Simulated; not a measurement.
`NCB(O)Cl` + H–F → `OB(Cl)CF` + NH₃  (substitution at a C–N bond)

Calculated with an electronic-structure code (gas phase, PBE0-D4/def2-TZVP geometries, no zero-point term in ΔE). CBS: MP2 limit from def2 TZ/QZ plus the TZ coupled-cluster correction, frozen cores. This one scheme is used for every species. Functionals use def2-TZVPP. B3LYP here is the variant with VWN-RPA as its local correlation; programs differ in this. One conformer a species, not always the lowest.

Task: Is it downhill or uphill in electronic energy at CCSD(T)/CBS, and by how much? (Best estimate.)

Result: Computed: Uphill: ΔE = +25.8 kJ/mol.

Task: What do these levels give: revPBE-D4, r2SCAN-D4, B97M-V, B3LYP-D4, PBE-QIDH, MP2/def2-SVP, CCSD(T)/def2-SVP, HF/def2-TZVPP, SCS-MP2/def2-QZVPP, HF/CBS(def2), MP2/CBS(def2), CCSD/CBS(def2)? (An estimate is asked.)

Result: Computed: revPBE-D4 20.5, r2SCAN-D4 13.4, B97M-V 9.5, B3LYP-D4 13.3, PBE-QIDH 25.1, MP2/def2-SVP 26.1, CCSD(T)/def2-SVP 19.5, HF/def2-TZVPP 6.0, SCS-MP2/def2-QZVPP 24.9, HF/CBS(def2) 6.2, MP2/CBS(def2) 33.5, CCSD/CBS(def2) 24.2 kJ/mol.

Largest T1 diagnostic among the species: 0.012.

At CCSD(T), def2-SVP lies −6.2 kJ/mol from the extrapolated value and def2-TZVPP −2.9 kJ/mol. Leaving LDA and LC-ωPBE aside and taking each functional with its dispersion term where it has one, the values spread over 15.7 kJ/mol, from B97M-V to PBE-QIDH. LDA lies +10.5 kJ/mol from PBE without D4.

Wall-clock times of runs on species here (2 to 10 atoms): PBE0-D4/def2-TZVPP single point (4 runs), 0.15 to 3 s each; PBE0-D4/def2-TZVP vibrational analysis (4 runs), 1.2 s to 2.2 min each. They ran on 2 to 4 threads of AMD EPYC 7R13 or Arm Neoverse V2 (where recorded). Some hosts were shared, and the program was a development build.
